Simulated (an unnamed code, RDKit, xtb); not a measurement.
System: dichloro(ethynyl)borane, C2HBCl2 (charge 0, singlet). SMILES: ClB(C#C)Cl

Atoms: C1, C2, B3, Cl4, Cl5, H6. Bonds: C1-C2, C1-H6, C2-B3, B3-Cl4, B3-Cl5.

Optimised bond lengths (Å) and angles (degrees) at several levels: GFN-FF with xtb; UFF with RDKit; GFN2-xTB with xtb; HF/def2-TZVP with the unnamed code; SVWN5/def2-TZVP with the unnamed code; PBE/def2-TZVP with the unnamed code; r2SCAN/def2-TZVP with the unnamed code.

```tsv
coordinate	GFN-FF	UFF	GFN2-xTB	HF/def2-TZVP	SVWN5/def2-TZVP	PBE/def2-TZVP	r2SCAN/def2-TZVP
C1-C2	1.209	1.205	1.205	1.186	(withheld)	1.218	1.209
C1-H6	1.066	1.058	1.052	1.056	(withheld)	1.073	1.065
C2-B3	1.500	1.533	1.510	1.520	(withheld)	1.508	1.503
B3-Cl4	1.774	1.843	1.721	1.749	(withheld)	1.755	1.748
C2-C1-H6	180.0	180.0	179.8	180.0	180.0	180.0	180.0
C1-C2-B3	180.0	180.0	179.9	180.0	180.0	180.0	180.0
```

**Question.** What belongs in the gaps?

**Answer.** 
- C1-C2, SVWN5/def2-TZVP: 1.212
- C1-H6, SVWN5/def2-TZVP: 1.076
- C2-B3, SVWN5/def2-TZVP: 1.495
- B3-Cl4, SVWN5/def2-TZVP: 1.735
